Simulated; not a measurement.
System: 1,2,3,4-tetrahydro-1,4-disiline, C4H10Si2, charge 0, multiplicity 1. SMILES: C1=C[SiH2]CC[SiH2]1
Structure (B3LYP-D3(BJ)/def2-TZVP minimum search):
```xyz
16

C      1.4791     0.8532    -0.1146
C      0.4052     1.6339    -0.3083
Si    -1.3665     1.0300    -0.2898
C     -1.3746    -0.8516    -0.3091
C     -0.3652    -1.4448     0.6996
Si     1.4080    -0.9751     0.2804
H      2.4650     1.3149    -0.1751
H      0.5716     2.6931    -0.5064
H     -2.0850     1.5810    -1.4666
H     -2.0526     1.5372     0.9281
H     -2.3871    -1.2114    -0.1048
H     -1.1342    -1.1837    -1.3242
H     -0.5842    -1.0844     1.7099
H     -0.4509    -2.5344     0.7418
H      2.3220    -1.2682     1.4134
H      1.8865    -1.7565    -0.8908
```
Charge 0, spin multiplicity 1.

Property: atomisation energy (electronic, to ground-state atoms), in kJ/mol. Valence correlation only, unless marked. UHF or UKS for open shells. Spin-orbit coupling is left out. No relativistic terms. The coupled-cluster limit lacks core correlation, which all-electron functionals hold. Basis-set limits of correlation are two-point, X^-3; Hartree-Fock from the larger set.

| level | program | atomisation energy (kJ/mol) | minus last row |
|---|---|---|---|
| PBE0-D4/def2-TZVPD | unnamed code + dftd4 | 6130.1 | 17.8 |
| BHLYP-D3(BJ)/def2-TZVPD | unnamed code + dftd3 | 6006.0 | -106.3 |
| LC-wPBE/def2-TZVPD | unnamed code | 6084.3 | -28.0 |
| B2PLYP-D4/def2-TZVPD | unnamed code + dftd4 | 6047.1 | -65.2 |
| MP2/6-31G | unnamed code | 5126.2 | -986.1 |
| MP2/cc-pV(Q+d)Z | unnamed code | 6107.4 | -4.9 |
| CCSD(T)/CBS(cc-pV(T+d)Z,cc-pV(Q+d)Z) | unnamed code | 6112.3 | 0.0 |
